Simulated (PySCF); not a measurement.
Excitations are Tamm–Dancoff values on a coarser integration grid. The basis has no diffuse functions, so Rydberg states are missing or too high.

Cartesian coordinates (Å):
```xyz
28

C      2.4635    -1.7983     0.1829
N      1.9794    -0.4588     0.0067
C      3.0025     0.4830    -0.3480
In     0.0000    -0.0001    -0.0004
N     -1.3811    -1.4772    -0.1973
C     -1.1329    -2.6893    -0.9244
C     -2.7474    -1.3196     0.2132
N     -0.5999     1.9031     0.3820
C      0.2712     2.8894     0.9548
C     -1.8572     2.4323    -0.0640
H      3.2439    -1.8515     0.9715
H      1.6544    -2.4799     0.4882
H      2.9202    -2.2190    -0.7396
H      2.5905     1.4963    -0.4740
H      3.5146     0.2206    -1.2992
H      3.7949     0.5466     0.4280
H     -1.7366    -2.7615    -1.8550
H     -0.0755    -2.7717    -1.2203
H     -1.3749    -3.5910    -0.3224
H     -3.0814    -2.1611     0.8567
H     -3.4554    -1.2791    -0.6434
H     -2.8864    -0.3966     0.7971
H     -0.1979     3.3941     1.8260
H      0.5470     3.6930     0.2374
H      1.2078     2.4361     1.3149
H     -2.4299     2.8968     0.7669
H     -2.4944     1.6455    -0.4965
H     -1.7390     3.2178    -0.8417
```
Charge 0, spin multiplicity 1.

Estimate the brightest of the four lowest singlets (TDA), HOMO and total energy that ωB97X-D3(BJ)/def2-TZVP // PBE0-D3(BJ)/def2-SVP (PySCF) returns for this input.


The brightest of the four lowest singlets (TDA) is 5.21 eV and the HOMO comes out as -8.03 eV. The total energy is -594.2558 Ha.
